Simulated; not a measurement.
**Abstraction of H: C2H8InN + GeH3S → C2H7InN + GeH3(SH)**

Gas-phase species: C2H8InN `C[N](C)[InH2]`, singlet; GeH3S `[S][GeH3]`, doublet; C2H7InN `[CH2][N](C)[InH2]`, doublet; GeH3(SH), singlet. A radical takes H: the energy is the difference in strength between the C–H bond broken and the S–H bond made.

Shapes, held fixed at every level: PBE0-D4/def2-TZVP. Flexible molecules stand in one conformer, not always the lowest. Programs: an electronic-structure code. Electronic energies: no zero-point or thermal term.

```csv
level,kind,ΔE (kJ/mol),less CCSD(T)/def2-TZVPP,core time (sum over the molecules)
PBE-D4/def2-TZVPP,GGA,-26.3,-5.9,47 s
r2SCAN-D4/def2-TZVPP,meta-GGA,-23.6,-3.2,86 s
PBE0-D4/def2-TZVPP,global hybrid,-17.7,+2.7,98 s
r2SCAN0-D4/def2-TZVPP,global hybrid,-16.8,+3.6,99 s
wB97M-V/def2-TZVPP,range-separated hybrid,-25.5,-5.1,6.7 min
wB97X-V/def2-TZVPP,range-separated hybrid,-11.6,+8.8,2.4 min
CCSD/def2-TZVPP,coupled cluster or CI,-17.5,+2.9,–
CCSD(T)/def2-TZVPP,coupled cluster or CI,-20.4,0.0,–
```

The highest level, CCSD(T)/def2-TZVPP, gives ΔE = -20.4 kJ/mol; the levels span -26.3 to -11.6. The column of differences is taken from that level and isn't an error. No measured value is set beside it here. Spin contamination: C2H7InN (⟨S²⟩ up to 0.78). Open shells run unrestricted. For atoms past krypton def2 sets carry core potentials with scalar relativity. Relativity is left out for Ge. Outer-core shells of Ge, In are correlated, in sets that cover them unevenly. Core time is wall time times threads, on shared x86 and Arm servers, and rough.

Timing: 31 timed runs behind this (inputs of 5 to 12 atoms) needed 1.5 s to 2.9 min of wall time each (median 5.5 s), on 2 to 4 threads of AMD EPYC 9R45 (where recorded), plus one NVIDIA H100 GPU for one of the runs. Some hosts and some GPUs were shared with other jobs. The program was a development build.
